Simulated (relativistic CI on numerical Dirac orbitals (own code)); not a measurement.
## Radial parameters of Am

Calculated at this level of theory: Dirac-Coulomb-Breit CI, separate exchange-only KLI orbitals for each configuration, QED by a radiative potential, valence Slater integrals scaled by 0.85, P86 correlation energy added to each configuration (own radial code, finite nucleus).

Slater integrals F^k, G^k are unscaled and averaged over j, outside the closed core [Rn]; ζ comes from projecting the Hamiltonian with its Breit term on Σ l·s of the shell.

- 5f7 7s2: F^2(5f,5f) = 71229, F^4(5f,5f) = 45821, F^6(5f,5f) = 33404, ζ(5f) = 2402.8 cm⁻¹; <r>(5f) = 1.382, <r^2>(5f) = 2.498 (bohr units).
- 5f6 7s2 9s: F^2(5f,5f) = 77254, F^4(5f,5f) = 50094, F^6(5f,5f) = 36645, ζ(5f) = 2555.3, G^3(5f,9s) = 158.6 cm⁻¹; <r>(5f) = 1.279, <r^2>(5f) = 2.016, <r>(9s) = 19.68, <r^2>(9s) = 435.1 (bohr units).
- 5f6 7s2 8s: F^2(5f,5f) = 77217, F^4(5f,5f) = 50068, F^6(5f,5f) = 36625, ζ(5f) = 2555.1, G^3(5f,8s) = 392.19 cm⁻¹; <r>(5f) = 1.28, <r^2>(5f) = 2.019, <r>(8s) = 10.31, <r^2>(8s) = 118.3 (bohr units).

Correlation outside the listed configurations is missing or only estimated: errors of thousands of cm⁻¹ between configurations and terms are usual at this charge. Rates and lifetimes follow the computed energies and can be off by large factors. The fine structure of a lone outer electron comes out too small, for d and f at times inverted, and misplaced configurations move strength between like terms.

Averages of the first 5 configurations, taken without configuration mixing, which lowers the lowest level and can move excited configurations by several eV; other configurations of the list can lie among them:

| Configuration | Parity | States | Average energy above the lowest level (eV) |
| --- | --- | --- | --- |
| 5f7 7s2 | odd | 3432 | 7.4 |
| 5f6 7s2 9s | even | 6006 | 12.1 |
| 5f6 7s2 8s | even | 6006 | 10.9 |
| 5f7 8s2 | odd | 3432 | 16.4 |
| 5f9 | odd | 2002 | 19.4 |

Run time: the run behind this took 2.8 s of wall time on one thread (processor not recorded).
